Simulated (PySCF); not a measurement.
FGe, SMILES [F][Ge] (connectivity only; charge and spin as stated), charge +1, multiplicity 1. Atoms are numbered in the order given.

```xyz
2

F      0.0000     0.0000    -1.3090
Ge     0.0000     0.0000     0.3682
```
Charge +1, spin multiplicity 1.

Coordinates come from a PBE0-D3(BJ)/def2-TZVPD optimisation. The multiplicity is an assumed one; other spin states were not compared.

These are PySCF with PBE0/def2-TZVPD values and carry that method's errors.

Atomic charges (e):

```
atom    IAO  meta-Löwdin
----  -----  -----------
F1    -0.40        -0.36
Ge2    1.40         1.36
```
